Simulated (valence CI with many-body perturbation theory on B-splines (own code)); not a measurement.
## Which ion has this spectrum?

A relativistic CI+MBPT calculation for an atom or ion with 32 electrons gives these levels (eV):

```csv
J,Parity,E,g
0,even,0.0,
1,even,611.1,1.49
2,even,617.6,1.16
2,odd,796.8,1.50
1,odd,819.4,1.12
2,odd,874.4,0.75
1,odd,906.4,0.84
2,odd,1008.9,1.28
3,odd,1011.0,1.10
1,even,1062.2,0.47
2,even,1069.0,1.11
3,even,1192.3,1.33
2,even,1205.5,1.04
2,even,1234.0,1.32
```

The energies are calculated, and their last digits are not significant.

Which is it?
A. Rf72+
B. Md69+
C. Sg74+
D. Lr71+

A. Rf72+, ground level (4s^2 4p1/2^2) J=0.

Timing: the calculation behind this took 2.5 min of wall time on one thread of Arm Neoverse V1. The host was shared, so the time is rough.
